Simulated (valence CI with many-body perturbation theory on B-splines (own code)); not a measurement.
# Questions on Rg⁸⁺

Level of theory: valence CI with perturbative core correlation (CI+MBPT): three valence electrons over a frozen Dirac-Fock core [Rn] 5f14, a basis of 9 s, 9 p, 10 d, 8 f, 5 g, 3 h, 1 i functions for each j, with the one-electron correlation potential Σ1, the two-electron term Σ2, the three-electron term Σ3, Breit, model QED; selected CI, second order for the rest, scaled by the run's own slope (own B-spline code, finite nucleus).

No measured spectrum was set against this ion. As an estimate, terms of the open shell hold to 2 to 4 % of their energy, and close levels can change places; different configurations can be misplaced against each other by 1,000 to 8,000 cm⁻¹. Core correlation moves these levels by up to 16000 cm⁻¹, and in measured spectra 5 to 20 % of such shifts remained as error; rates that hang on mixing are uncertain with them. The list stops below the first excitations out of the core. The start configuration was taken from a lighter ion of the sequence.

Levels are named by their leading jj configuration (3d3/2^4 stands for four electrons in 3d with j = 3/2), which in mixed levels can hold well under half, so a name can repeat and another be missing.

Rates and lifetimes use the calculated energies. Strong lines usually hold to 10 to 20 %, long lifetimes can be off by a factor of two.

Task: What is the ground level?

Result: (6d3/2^3) J=3/2, composition 54 % 6d³ ⁴F + 33 % 6d³ ²D + 9 % 6d³ ²P, g = 0.665.

Task: Among levels below 36.683 eV, which E1 lines absorb most strongly from the ground level?

Result: to (6d3/2^2 7p1/2) J=3/2 at 45.05 nm, f = 0.323; to (6d3/2^2 7p1/2) J=1/2 at 42.44 nm, f = 0.120; to (6d3/2^2 7p1/2) J=5/2 at 47.12 nm, f = 0.0922.

Task: How well does LS coupling describe the low levels?

Result: Among the lowest 20 levels the leading LS term, summed over configurations, holds 59 % on average. For single configurations the figures are 58 % in LS and 91 % in jj coupling. Terms mix most in the J = 3/2 level at 4.040 eV, where the leading one holds 39 %.

Task: Name the longest-lived excited levels whose lifetime is computed, and their main decay.

Result: (6d3/2^2 6d5/2) J=7/2 at 4.438 eV lives 78.3 ms, mostly by M1 to (6d3/2^2 6d5/2) J=5/2; (6d3/2^2 6d5/2) J=5/2 at 6.865 eV lives 6.63 ms, mostly by M1 to (6d3/2^3) J=3/2; (6d3/2^2 6d5/2) J=1/2 at 4.555 eV lives 5.85 ms, mostly by M1 to (6d3/2^3) J=3/2. The lifetime of (6d3/2^2 6d5/2) J=9/2 is too uncertain to give, and may be longer.

Task: Where does the other parity begin?

Result: At (6d3/2^2 7p1/2) J=5/2, 26.312 eV.

Timing: the calculation behind this took 2.9 min of wall time on one thread of Intel Xeon at 2.3 GHz. The host was shared with other jobs, which can slow a run.
